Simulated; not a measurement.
Neutral astatine, configuration [Hg] 6p5. Method: scalar-relativistic Kohn-Sham, LB94 model potential, spin-polarised, spherical densities, finite nucleus; open shells are filled with parallel spins first (spin-orbit coupling, left out, can overturn this in heavy ions); Fermi nuclear charge, rms radius 5.5391 fm; computed with a radial shooting solver on a logarithmic mesh with Libxc functionals.

X-ray form factor f0, the Fourier transform of the density (f0(0) = 85):

| sin(theta)/lambda (1/angstrom) | f0 (electrons) |
|---|---|
| 0.05 | 83.694 |
| 0.1 | 80.337 |
| 0.15 | 76.056 |
| 0.2 | 71.698 |
| 0.25 | 67.603 |
| 0.3 | 63.817 |
| 0.4 | 57.022 |
| 0.5 | 51.107 |
| 0.6 | 46.023 |
| 0.8 | 37.980 |
| 1 | 31.847 |
| 1.25 | 25.796 |
| 1.5 | 21.231 |
| 2 | 15.876 |

Timing: the run behind this needed 3.1 s (wall time) on one thread (processor not recorded).
